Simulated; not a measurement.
Polarisabilities and homonuclear dispersion coefficients (atomic units). Level of theory: non-relativistic Kohn-Sham, exchange-only LDA, spin-unpolarised, spherical densities, point nucleus (a radial shooting solver on a logarithmic mesh with Libxc functionals). Response by self-consistent Sternheimer equations with the Hartree and adiabatic exchange-only LDA kernel. For heavy and open-shell atoms this level of theory can miss by tens of per cent. "Uncoupled" leaves out the induced potential. Quadrupole and octupole values are given only where no p, d or f shell is open. The Sternheimer factor gamma scales a distant field gradient at the nucleus by 1 - gamma.

\begin{tabular}{lrrrrrrrrr}
species & configuration & alpha1 (bohr^3) & alpha1, uncoupled & alpha2 (bohr^5) & alpha3 (bohr^7) & C6 & C8 & Sternheimer gamma & recommended alpha1 \\ \hline
Cd & [Kr] 4d10 5s2 & 57.58 & 111.5 & 650.6 & 13350 & 537.5 & 33040 & -20.6 & 46 +/- 2 \\
In+ & [Kr] 4d10 5s2 & 27.27 & 54.14 & 164.1 & 1807 & 190.1 & 6606 & -17.7 & - \\
Sn2+ & [Kr] 4d10 5s2 & 16.87 & 33.24 & 69.03 & 527.1 & 95.39 & 2332 & -15.8 & - \\
Sb3+ & [Kr] 4d10 5s2 & 11.69 & 22.74 & 36.04 & 210.8 & 55.76 & 1052 & -14.4 & - \\
Te4+ & [Kr] 4d10 5s2 & 8.645 & 16.60 & 21.25 & 100.7 & 35.63 & 546.0 & -13.2 & - \\
I5+ & [Kr] 4d10 5s2 & 6.671 & 12.66 & 13.56 & 54.02 & 24.17 & 310.7 & -12.3 & - \\
Xe6+ & [Kr] 4d10 5s2 & 5.308 & 9.965 & 9.150 & 31.52 & 17.11 & 188.8 & -11.4 & - \\
Cs7+ & [Kr] 4d10 5s2 & 4.322 & 8.039 & 6.437 & 19.65 & 12.52 & 120.6 & -10.6 & - \\
Ba8+ & [Kr] 4d10 5s2 & 3.585 & 6.610 & 4.679 & 13.00 & 9.403 & 80.10 & -9.99 & - \\
\end{tabular}

Recommended values: Schwerdtfeger and Nagle, table of static dipole polarisabilities (2023 update), measured or computed.

Beside tabulated values, note that relativity, absent from the non-relativistic runs, is large for the heavy elements.

Timing: 9 timed runs behind this took 0.42 to 0.83 s of wall time each (median 0.45 s), on one thread (processor not recorded).
